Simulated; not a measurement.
Spin states of [GeH]+, started from a rough xTB geometry. Each multiplicity (1, 3) was relaxed separately, from its own r2SCANh/def2-TZVP geometry; that of the singlet:

```xyz
2

Ge     0.0735    -0.0512    -0.7857
H     -0.0735     0.0512     0.7857
```

Charge 1. Energies are electronic, without zero-point terms. Only these multiplicities were tried. The multiplicity alone is fixed; the spatial state is the one that the search reached.

**Question.** Which multiplicity is lowest with frozen-core CCSD(T)/def2-TZVP (restricted for the singlet, unrestricted otherwise), and by how much?

**Answer.** Singlet < triplet. The singlet lies lowest; the triplet follows 53.0 kcal/mol above it.

| state | ΔE (kcal/mol) | <S²> of the reference | point group | bonding | Hessian |
|---|---|---|---|---|---|
| singlet | 0.0 | 0.00 | C∞v | same bonds | minimum |
| triplet | 53.0 | 2.03 | C∞v | same bonds | minimum |

- singlet: Bonds (Å): Ge1–H2 1.579.
- triplet: Bonds (Å): Ge1–H2 1.641.
